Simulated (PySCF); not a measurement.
Ga(Et)3 (C6H15Ga), SMILES [CH2](C)[Ga]([CH2]C)[CH2]C. Atoms are numbered in the order given.

```xyz
22

Ga     0.2122    -0.1834     0.1353
C      2.0416     0.0257    -0.6417
C      2.4575     1.4649    -0.9651
H      2.0858    -0.6073    -1.5477
H      2.7584    -0.4411     0.0594
H      2.4565     2.1018    -0.0648
H      1.7674     1.9371    -1.6843
H      3.4700     1.5245    -1.4016
C     -0.4898    -2.0026     0.5735
C     -1.9216    -2.0409     1.1189
H      0.2140    -2.4684     1.2884
H     -0.4032    -2.6165    -0.3425
H     -2.6414    -1.6049     0.4059
H     -2.0174    -1.4639     2.0539
H     -2.2638    -3.0679     1.3365
C     -0.9574     1.4226     0.3785
C     -1.7949     1.7090    -0.8808
H     -0.3314     2.2989     0.6178
H     -1.6248     1.2627     1.2422
H     -2.4560     0.8634    -1.1375
H     -1.1604     1.9010    -1.7632
H     -2.4439     2.5938    -0.7573
```
Charge 0, spin multiplicity 1.

Geometry optimised at B3LYP-D3(BJ)/def2-SVP. The isomer is the one that the SMILES or the coordinates give; other isomers of the formula were not compared. The values are those of a single conformer.

The numbers are results of PySCF with ωB97X/def2-SVP, not measurements.

ESP charges are fitted to the potential on shells at 1.4 to 2.0 van der Waals radii. The fit determines the charges of buried atoms such as these carbons poorly, and they depend strongly on conformation. The ethyl groups at C2 and C9 lie in the GaC3 plane and are mirror images, so the differences between their ESP charges are noise of the fit. The ethyl group at C16 is turned out of that plane; the positive ESP charge of C16 is not a sign of a different Ga–C polarity. Atomic charges (e):

```
atom    IAO  meta-Löwdin  ESP fit  Mulliken  Löwdin
----  -----  -----------  -------  --------  ------
Ga1    0.84         0.62     0.41      0.45    0.40
C2    -0.53        -0.38    -0.19     -0.28   -0.21
C3    -0.37        -0.26      [?]     -0.02   -0.06
H4     0.13         0.09      [?]      0.04    0.04
H5     0.13         0.09      [?]      0.04    0.04
H6     0.12         0.08      [?]      0.02    0.02
H7     0.12         0.08      [?]      0.02    0.02
H8     0.12         0.09      [?]      0.02    0.02
C9    -0.53        -0.38    -0.16     -0.28   -0.21
C10   -0.37        -0.26      [?]     -0.02   -0.06
H11    0.13         0.09      [?]      0.04    0.04
H12    0.13         0.09      [?]      0.04    0.04
H13    0.12         0.08      [?]      0.02    0.02
H14    0.12         0.08      [?]      0.02    0.02
H15    0.12         0.09      [?]      0.02    0.02
C16   -0.53        -0.39     0.09     -0.25   -0.21
C17   -0.37        -0.26      [?]     -0.06   -0.06
H18    0.12         0.09      [?]      0.03    0.03
H19    0.12         0.09      [?]      0.03    0.03
H20    0.12         0.08      [?]      0.03    0.02
H21    0.12         0.08      [?]      0.03    0.02
H22    0.13         0.09      [?]      0.03    0.02
```

Q: Fill in the missing entries. (An estimate is asked for; the answer gives what the named calculation found.)

A: 
- C3, ESP fit: -0.06
- H4, ESP fit: 0.02
- H5, ESP fit: 0.02
- H6, ESP fit: 0.01
- H7, ESP fit: 0.01
- H8, ESP fit: 0.02
- C10, ESP fit: -0.07
- H11, ESP fit: 0.01
- H12, ESP fit: 0.02
- H13, ESP fit: 0.01
- H14, ESP fit: 0.01
- H15, ESP fit: 0.02
- C17, ESP fit: -0.32
- H18, ESP fit: -0.04
- H19, ESP fit: -0.04
- H20, ESP fit: 0.08
- H21, ESP fit: 0.08
- H22, ESP fit: 0.07
